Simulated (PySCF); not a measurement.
PySCF input file for Al(Cl)(SeH)2 (AlClH2Se2), SMILES [Cl][Al]([SeH])[SeH], CAM-B3LYP/def2-TZVP. Geometry: B3LYP-D3(BJ)/def2-SVP. The structure was generated by enumeration; whether it is a known compound was not checked. The values are those of a single conformer.

```python
import numpy as np
from pyscf import gto, scf, dft, lo
from pyscf.data import radii
from pyscf.prop.polarizability import rks as pol

mol = gto.M(
    atom='''
    Al    0.00000000   -0.00000000    0.40742132
    Cl   -0.00000000   -0.00000001    2.51244574
    Se   -0.00000000    2.05875200   -0.64746750
    H     0.00000000    1.44368904   -1.99013208
    Se   -0.00000000   -2.05875199   -0.64746751
    H     0.00000000   -1.44368903   -1.99013209
    ''',
    basis='def2-TZVP',
    charge=0,
    spin=0,
    symmetry=True,
    max_memory=1600,
    verbose=4,
)
mf = dft.RKS(mol, xc='cam-b3lyp').density_fit(auxbasis='def2-universal-jkfit')
mf.grids.level = 3
mf.conv_tol = 1e-10
mf.max_cycle = 100
mf.kernel()
mf.analyze()

# [left out here: the lines that compute and print the populations, bond orders and multipoles]
```

It prints:

```
PySCF version 2.14.0

[INPUT] verbose = 4
[INPUT] num. atoms = 6
[INPUT] num. electrons = 100
[INPUT] charge = 0
[INPUT] spin (= nelec alpha-beta = 2S) = 0
[INPUT] symmetry True subgroup None
[INPUT] Mole.unit = angstrom
[INPUT] Symbol           X                Y                Z      unit          X                Y                Z       unit  Magmom
[INPUT]  1 Al     0.000000000000   0.000000000000   0.407421320000 AA    0.000000000000   0.000000000000   0.769914712109 Bohr   0.0
[INPUT]  2 Cl     0.000000000000  -0.000000010000   2.512445740000 AA    0.000000000000  -0.000000018897   4.747834351430 Bohr   0.0
[INPUT]  3 Se     0.000000000000   2.058752000000  -0.647467500000 AA    0.000000000000   3.890477438401  -1.223536249557 Bohr   0.0
[INPUT]  4 H      0.000000000000   1.443689040000  -1.990132080000 AA    0.000000000000   2.728176894636  -3.760804582911 Bohr   0.0
[INPUT]  5 Se     0.000000000000  -2.058751990000  -0.647467510000 AA    0.000000000000  -3.890477419503  -1.223536268454 Bohr   0.0
[INPUT]  6 H      0.000000000000  -1.443689030000  -1.990132090000 AA    0.000000000000  -2.728176875739  -3.760804601808 Bohr   0.0

nuclear repulsion = 611.410477640095
point group symmetry = C2v
symmetry origin: [0.00000000e+00 3.40150685e-09 4.34637004e-09]
symmetry axis x: [-1. -0. -0.]
symmetry axis y: [0.00000000e+00 1.00000000e+00 3.22597666e-10]
symmetry axis z: [ 0.00000000e+00 -3.22597666e-10  1.00000000e+00]
num. orbitals of irrep A1 = 69
num. orbitals of irrep A2 = 23
num. orbitals of irrep B1 = 35
num. orbitals of irrep B2 = 55
number of shells = 66
number of NR pGTOs = 348
number of NR cGTOs = 182
basis = def2-TZVP
ecp = {}


[settings echo left out]
init E= -5505.80348450042
HOMO (A2) = -0.299978267881312  LUMO (A1) = -0.0579611287322948  gap/eV = 6.58562
cycle= 1 E= -5507.33454685117  delta_E= -1.53  |g|= 0.514  |ddm|= 2.24
HOMO (A2) = -0.326368842717839  LUMO (A1) = -0.0281028598353355  gap/eV = 8.11623
cycle= 2 E= -5507.35536305852  delta_E= -0.0208  |g|= 0.404  |ddm|= 0.718
HOMO (A2) = -0.317301954935469  LUMO (A1) = -0.00298227311497617  gap/eV = 8.55307
cycle= 3 E= -5507.38937808152  delta_E= -0.034  |g|= 0.0604  |ddm|= 0.351
HOMO (A2) = -0.320961653362886  LUMO (A1) = -0.00701920909954115  gap/eV = 8.54281
cycle= 4 E= -5507.39005240582  delta_E= -0.000674  |g|= 0.015  |ddm|= 0.0481
HOMO (A2) = -0.321201359580423  LUMO (A1) = -0.00553751940096736  gap/eV = 8.58965
cycle= 5 E= -5507.39011844506  delta_E= -6.6e-05  |g|= 0.00441  |ddm|= 0.0222
HOMO (A2) = -0.320723922218461  LUMO (A1) = -0.00545335281124075  gap/eV = 8.57895
cycle= 6 E= -5507.39012460358  delta_E= -6.16e-06  |g|= 0.00102  |ddm|= 0.00565
HOMO (A2) = -0.320847613706071  LUMO (A1) = -0.00548704878105541  gap/eV = 8.58140
cycle= 7 E= -5507.3901248982  delta_E= -2.95e-07  |g|= 0.000277  |ddm|= 0.00142
HOMO (A2) = -0.320848805941001  LUMO (A1) = -0.00549531437001691  gap/eV = 8.58121
cycle= 8 E= -5507.39012492741  delta_E= -2.92e-08  |g|= 7.96e-05  |ddm|= 0.00036
HOMO (A2) = -0.320844373724801  LUMO (A1) = -0.00549274616064628  gap/eV = 8.58115
cycle= 9 E= -5507.39012493089  delta_E= -3.48e-09  |g|= 1.84e-05  |ddm|= 0.000128
HOMO (A2) = -0.320842381384312  LUMO (A1) = -0.00549019722335743  gap/eV = 8.58117
cycle= 10 E= -5507.39012493109  delta_E= -2.02e-10  |g|= 8.37e-06  |ddm|= 3.78e-05
HOMO (A2) = -0.320843493473829  LUMO (A1) = -0.00549127907180351  gap/eV = 8.58117
cycle= 11 E= -5507.39012493112  delta_E= -2.36e-11  |g|= 1.54e-06  |ddm|= 1.13e-05
HOMO (A2) = -0.320843188802633  LUMO (A1) = -0.00549103403980045  gap/eV = 8.58117
Extra cycle  E= -5507.39012493112  delta_E=    0  |g|= 1.03e-06  |ddm|= 3.01e-06
converged SCF energy = -5507.39012493112
**** SCF Summaries ****
Total Energy =                       -5507.390124931116588
Nuclear Repulsion Energy =             611.410477640094769
One-electron Energy =                -8881.819705095971585
Two-electron Energy =                 2763.019102524760001
Two-electron Coulomb Energy =         2985.322703311331679
DFT Exchange-Correlation Energy =     -222.303600786571621
HOMO-LUMO gap [eV] =                     8.581169215490208
Wave-function symmetry = A1
occupancy for each irrep:     A1   A2   B1   B2
                              21    5    8   16
**** MO energy ****
MO #1 (A1 #1), energy= -453.968043002227 occ= 2
MO #2 (B2 #1), energy= -453.968042063894 occ= 2
MO #3 (A1 #2), energy= -101.587721693468 occ= 2
MO #4 (A1 #3), energy= -58.1485588908685 occ= 2
MO #5 (B2 #2), energy= -58.1485554372795 occ= 2
MO #6 (A1 #4), energy= -56.1636203745866 occ= 2
MO #7 (A1 #5), energy= -52.2029844347064 occ= 2
MO #8 (B2 #3), energy= -52.2029837812531 occ= 2
MO #9 (B2 #4), energy= -52.201689326136 occ= 2
MO #10 (A1 #6), energy= -52.2016864389817 occ= 2
MO #11 (B1 #1), energy= -52.2004577373883 occ= 2
MO #12 (A2 #1), energy= -52.2004568425362 occ= 2
MO #13 (A1 #7), energy= -9.52259619688066 occ= 2
MO #14 (A1 #8), energy= -7.89732631214622 occ= 2
[...]
MO #176 (B1 #34), energy= 9.19373187988688 occ= 0
MO #177 (A1 #67), energy= 9.47607709715282 occ= 0
MO #178 (B2 #54), energy= 9.53963705927733 occ= 0
MO #179 (B1 #35), energy= 10.7724117206321 occ= 0
MO #180 (B2 #55), energy= 10.812632207818 occ= 0
MO #181 (A1 #68), energy= 11.0448109298012 occ= 0
MO #182 (A1 #69), energy= 24.8698136890093 occ= 0
 ** Mulliken pop on meta-lowdin orthogonal AOs  **
 ** Mulliken pop  **
pop of  0 Al 1s           1.99997
pop of  0 Al 2s           1.99948
pop of  0 Al 3s           0.81352
pop of  0 Al 4s           0.00997
pop of  0 Al 5s           0.00023
pop of  0 Al 2px          1.99976
pop of  0 Al 2py          1.99980
pop of  0 Al 2pz          1.99980
pop of  0 Al 3px          0.37601
pop of  0 Al 3py          0.59337
pop of  0 Al 3pz          0.46303
pop of  0 Al 4px          0.00196
pop of  0 Al 4py          0.01482
pop of  0 Al 4pz          0.01223
pop of  0 Al 5px          0.00034
pop of  0 Al 5py          0.00183
pop of  0 Al 5pz          0.00116
pop of  0 Al 6px          0.00008
pop of  0 Al 6py          0.00023
pop of  0 Al 6pz          0.00031
pop of  0 Al 3dxy         0.01120
pop of  0 Al 3dyz         0.01053
pop of  0 Al 3dz^2        0.00520
pop of  0 Al 3dxz         0.01122
pop of  0 Al 3dx2-y2      0.00504
pop of  0 Al 4dxy         0.00027
pop of  0 Al 4dyz         0.00234
pop of  0 Al 4dz^2        0.00339
pop of  0 Al 4dxz         0.00028
pop of  0 Al 4dx2-y2      0.00116
pop of  0 Al 4f-3         0.00075
pop of  0 Al 4f-2         0.00033
pop of  0 Al 4f-1         0.00117
pop of  0 Al 4f+0         0.00157
pop of  0 Al 4f+1         0.00083
pop of  0 Al 4f+2         0.00135
pop of  0 Al 4f+3         0.00107
pop of  1 Cl 1s           1.99999
pop of  1 Cl 2s           1.99969
pop of  1 Cl 3s           1.82166
pop of  1 Cl 4s           0.00050
pop of  1 Cl 5s           0.00018
pop of  1 Cl 2px          1.99991
pop of  1 Cl 2py          1.99992
pop of  1 Cl 2pz          1.99990
pop of  1 Cl 3px          1.89052
pop of  1 Cl 3py          1.91897
pop of  1 Cl 3pz          1.66796
pop of  1 Cl 4px          0.00071
pop of  1 Cl 4py          0.00200
pop of  1 Cl 4pz          0.00095
pop of  1 Cl 5px          0.00008
pop of  1 Cl 5py          0.00009
pop of  1 Cl 5pz          0.00033
pop of  1 Cl 6px          0.00010
pop of  1 Cl 6py          0.00021
pop of  1 Cl 6pz          0.00004
pop of  1 Cl 3dxy         0.00008
pop of  1 Cl 3dyz         0.00304
pop of  1 Cl 3dz^2        0.01073
pop of  1 Cl 3dxz         0.00378
pop of  1 Cl 3dx2-y2      0.00002
pop of  1 Cl 4dxy         0.00002
pop of  1 Cl 4dyz         0.00036
pop of  1 Cl 4dz^2        0.00070
pop of  1 Cl 4dxz         0.00039
pop of  1 Cl 4dx2-y2      0.00000
pop of  1 Cl 4f-3         0.00000
pop of  1 Cl 4f-2         0.00001
pop of  1 Cl 4f-1         0.00024
pop of  1 Cl 4f+0         0.00079
pop of  1 Cl 4f+1         0.00028
pop of  1 Cl 4f+2         0.00000
pop of  1 Cl 4f+3         0.00000
pop of  2 Se 1s           1.99997
pop of  2 Se 2s           1.99962
pop of  2 Se 3s           1.99869
pop of  2 Se 4s           1.72368
pop of  2 Se 5s           0.00156
pop of  2 Se 6s           0.00158
pop of  2 Se 2px          1.99999
pop of  2 Se 2py          1.99998
pop of  2 Se 2pz          1.99998
pop of  2 Se 3px          1.99981
pop of  2 Se 3py          1.99978
pop of  2 Se 3pz          1.99975
pop of  2 Se 4px          1.84213
pop of  2 Se 4py          1.51963
pop of  2 Se 4pz          1.10928
pop of  2 Se 5px          0.00070
pop of  2 Se 5py          0.00176
pop of  2 Se 5pz          0.01075
pop of  2 Se 6px          0.00021
pop of  2 Se 6py          0.00049
pop of  2 Se 6pz          0.00052
pop of  2 Se 3dxy         1.99987
pop of  2 Se 3dyz         1.99979
pop of  2 Se 3dz^2        1.99979
pop of  2 Se 3dxz         1.99986
pop of  2 Se 3dx2-y2      1.99986
pop of  2 Se 4dxy         0.00559
pop of  2 Se 4dyz         0.00827
pop of  2 Se 4dz^2        0.00317
pop of  2 Se 4dxz         0.00019
pop of  2 Se 4dx2-y2      0.00779
pop of  2 Se 5dxy         0.00058
pop of  2 Se 5dyz         0.00022
pop of  2 Se 5dz^2        0.00082
pop of  2 Se 5dxz         0.00010
pop of  2 Se 5dx2-y2      0.00060
pop of  2 Se 6dxy         0.00001
pop of  2 Se 6dyz         0.00002
pop of  2 Se 6dz^2        0.00003
pop of  2 Se 6dxz         0.00001
pop of  2 Se 6dx2-y2      0.00005
pop of  2 Se 4f-3         0.00051
pop of  2 Se 4f-2         0.00004
pop of  2 Se 4f-1         0.00030
pop of  2 Se 4f+0         0.00038
pop of  2 Se 4f+1         0.00018
pop of  2 Se 4f+2         0.00037
pop of  2 Se 4f+3         0.00040
pop of  3 H 1s            0.91602
pop of  3 H 2s            0.00492
pop of  3 H 3s            0.00075
pop of  3 H 2px           0.00071
pop of  3 H 2py           0.00086
pop of  3 H 2pz           0.00318
pop of  4 Se 1s           1.99997
pop of  4 Se 2s           1.99962
pop of  4 Se 3s           1.99869
pop of  4 Se 4s           1.72368
pop of  4 Se 5s           0.00156
pop of  4 Se 6s           0.00158
pop of  4 Se 2px          1.99999
pop of  4 Se 2py          1.99998
pop of  4 Se 2pz          1.99998
pop of  4 Se 3px          1.99981
pop of  4 Se 3py          1.99978
pop of  4 Se 3pz          1.99975
pop of  4 Se 4px          1.84213
pop of  4 Se 4py          1.51963
pop of  4 Se 4pz          1.10928
pop of  4 Se 5px          0.00070
pop of  4 Se 5py          0.00176
pop of  4 Se 5pz          0.01075
pop of  4 Se 6px          0.00021
pop of  4 Se 6py          0.00049
pop of  4 Se 6pz          0.00052
pop of  4 Se 3dxy         1.99987
pop of  4 Se 3dyz         1.99979
pop of  4 Se 3dz^2        1.99979
pop of  4 Se 3dxz         1.99986
pop of  4 Se 3dx2-y2      1.99986
pop of  4 Se 4dxy         0.00559
pop of  4 Se 4dyz         0.00827
pop of  4 Se 4dz^2        0.00317
pop of  4 Se 4dxz         0.00019
pop of  4 Se 4dx2-y2      0.00779
pop of  4 Se 5dxy         0.00058
pop of  4 Se 5dyz         0.00022
pop of  4 Se 5dz^2        0.00082
pop of  4 Se 5dxz         0.00010
pop of  4 Se 5dx2-y2      0.00060
pop of  4 Se 6dxy         0.00001
pop of  4 Se 6dyz         0.00002
pop of  4 Se 6dz^2        0.00003
pop of  4 Se 6dxz         0.00001
pop of  4 Se 6dx2-y2      0.00005
pop of  4 Se 4f-3         0.00051
pop of  4 Se 4f-2         0.00004
pop of  4 Se 4f-1         0.00030
pop of  4 Se 4f+0         0.00038
pop of  4 Se 4f+1         0.00018
pop of  4 Se 4f+2         0.00037
pop of  4 Se 4f+3         0.00040
pop of  5 H 1s            0.91602
pop of  5 H 2s            0.00492
pop of  5 H 3s            0.00075
pop of  5 H 2px           0.00071
pop of  5 H 2py           0.00086
pop of  5 H 2pz           0.00318
 [note: PySCF takes these on meta-Lowdin orbitals]
 ** Mulliken atomic charges  **
charge of    0Al =      0.65442
charge of    1Cl =     -0.32418
charge of    2Se =     -0.23867
charge of    3H =      0.07355
charge of    4Se =     -0.23867
charge of    5H =      0.07355
Dipole moment(X, Y, Z, Debye):  0.00000,  0.00000, -1.83930
Mulliken charges [ 0.4282 -0.2278 -0.2123  0.1121 -0.2123  0.1121] spin [0. 0. 0. 0. 0. 0.]
lowdin charges [-0.782   0.2927  0.1772  0.0674  0.1772  0.0674] spin [0. 0. 0. 0. 0. 0.]
meta_lowdin charges [ 0.6544 -0.3242 -0.2387  0.0735 -0.2387  0.0735] spin [0. 0. 0. 0. 0. 0.]
IAO charges [ 0.739  -0.3533 -0.2525  0.0596 -0.2525  0.0596] spin [0. 0. 0. 0. 0. 0.]
bond order Al1-Cl2: Mayer 1.200, Wiberg (Lowdin) 1.993
bond order Al1-Se3: Mayer 1.235, Wiberg (Lowdin) 1.779
bond order Al1-H4: Mayer 0.025, Wiberg (Lowdin) 0.117
bond order Se3-H4: Mayer 0.943, Wiberg (Lowdin) 0.971
bond order Al1-Se5: Mayer 1.235, Wiberg (Lowdin) 1.779
bond order Al1-H6: Mayer 0.025, Wiberg (Lowdin) 0.117
bond order Se5-H6: Mayer 0.943, Wiberg (Lowdin) 0.971
dipole / D [ 0.      0.     -1.8393] traceless quadrupole (Buckingham) / D A [[ 0.6553  0.      0.    ]
 [ 0.     -4.0731  0.    ]
 [ 0.      0.      3.4178]]
ESP charges [ 0.3867 -0.147  -0.2431  0.1232 -0.2431  0.1232]
Isotropic polarizability 89.6502374832
Polarizability anisotropy 37.8166607405
```

Self-consistency was reached.
